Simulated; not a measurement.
U2+, configuration [Hg] 5f4 6p5 7p1 (not the ground configuration).

Calculated with a radial shooting solver on a logarithmic mesh with Libxc functionals: Dirac Kohn-Sham, exchange-only LDA, spin-unpolarised, spherical densities, finite nucleus; open shells fill j = l - 1/2 first; Fermi nuclear charge, rms radius 5.8571 fm.

Energy parts (hartree):
| part | energy |
|---|---|
| total | -28039.7197 |
| kinetic | 34282.6482 |
| electron-nucleus | -72291.4819 |
| Hartree | 10423.2526 |
| exchange | -454.1386 |

Orbitals (lengths in bohr, moments of r in powers of bohr; <r^-3> diverges for s and p1/2; r(90%) holds 90 % of the orbital's charge):
\begin{tabular}{lrrrrrr}
orbital & occ. & eigenvalue (hartree) & r(90%) & <r^2> & <r^-3> & small-component weight \\ \hline
1s1/2 & 2 & -4247.158 & 0.0253 & 0.0002625 & - & 1.27e-01 \\
2s1/2 & 2 & -793.6667 & 0.0895 & 0.003865 & - & 3.00e-02 \\
2p1/2 & 2 & -766.3886 & 0.0775 & 0.002659 & - & 3.02e-02 \\
2p3/2 & 4 & -625.9068 & 0.0910 & 0.003823 & 35310 & 2.55e-02 \\
3s1/2 & 2 & -200.6264 & 0.218 & 0.02500 & - & 1.03e-02 \\
3p1/2 & 2 & -187.9968 & 0.209 & 0.02243 & - & 1.03e-02 \\
3p3/2 & 4 & -155.6374 & 0.235 & 0.02855 & 8753 & 8.89e-03 \\
3d3/2 & 4 & -135.2307 & 0.210 & 0.02142 & 1559 & 8.78e-03 \\
3d5/2 & 6 & -128.6571 & 0.217 & 0.02305 & 1200 & 8.44e-03 \\
4s1/2 & 2 & -51.37607 & 0.459 & 0.1160 & - & 3.73e-03 \\
4p1/2 & 2 & -45.64919 & 0.462 & 0.1156 & - & 3.64e-03 \\
4p3/2 & 4 & -37.20517 & 0.513 & 0.1433 & 2308 & 3.10e-03 \\
4d3/2 & 4 & -27.97212 & 0.522 & 0.1427 & 385.5 & 2.90e-03 \\
4d5/2 & 6 & -26.41817 & 0.537 & 0.1515 & 288.6 & 2.77e-03 \\
4f5/2 & 6 & -14.27205 & 0.546 & 0.1454 & 71.15 & 2.43e-03 \\
4f7/2 & 8 & -13.86733 & 0.554 & 0.1498 & 66.58 & 2.38e-03 \\
5s1/2 & 2 & -11.74437 & 0.944 & 0.4994 & - & 1.20e-03 \\
5p1/2 & 2 & -9.51164 & 0.990 & 0.5428 & - & 1.11e-03 \\
5p3/2 & 4 & -7.50664 & 1.10 & 0.6750 & 545.1 & 9.24e-04 \\
5d3/2 & 4 & -4.22474 & 1.27 & 0.8629 & 74.66 & 7.29e-04 \\
5d5/2 & 6 & -3.92940 & 1.31 & 0.9212 & 55.01 & 6.88e-04 \\
6s1/2 & 2 & -2.23159 & 2.10 & 2.449 & - & 2.88e-04 \\
6p1/2 & 2 & -1.59037 & 2.38 & 3.070 & - & 2.30e-04 \\
6p3/2 & 3 & -1.26473 & 2.71 & 3.984 & 85.41 & 1.78e-04 \\
5f5/2 & 4 & -0.60368 & 2.41 & 2.694 & 5.526 & 2.86e-04 \\
5f7/2 & 0 & -0.57418 & 2.49 & 2.867 & 5.001 & 2.72e-04 \\
7s1/2 & 0 & -0.56648 & 4.99 & 13.73 & - & 5.46e-05 \\
6d3/2 & 0 & -0.55649 & 4.02 & 8.292 & 6.491 & 8.39e-05 \\
6d5/2 & 0 & -0.53125 & 4.17 & 8.947 & 4.682 & 7.76e-05 \\
7p1/2 & 1 & -0.42431 & 5.86 & 18.92 & - & 4.02e-05 \\
7p3/2 & 0 & -0.37446 & 6.47 & 23.22 & 13.78 & 3.40e-05 \\
6f5/2 & 0 & -0.17203 & 9.39 & 46.36 & 0.2439 & 1.79e-05 \\
6f7/2 & 0 & -0.17068 & 9.47 & 47.24 & 0.2418 & 1.82e-05 \\
\end{tabular}

The highest occupied level is 7p1/2 at -11.546 eV. The configuration is held as typed, so some empty levels lie below it. The density falls to 0.001 e/bohr^3 at r = 4.70 bohr. Summed over all electrons, <r^2> = 71.49 bohr^2, which gives a Langevin (diamagnetic) susceptibility term of -56.6 x 10^-6 cm^3/mol.

The run behind this took 0.21 s (wall time) on one thread (processor not recorded).
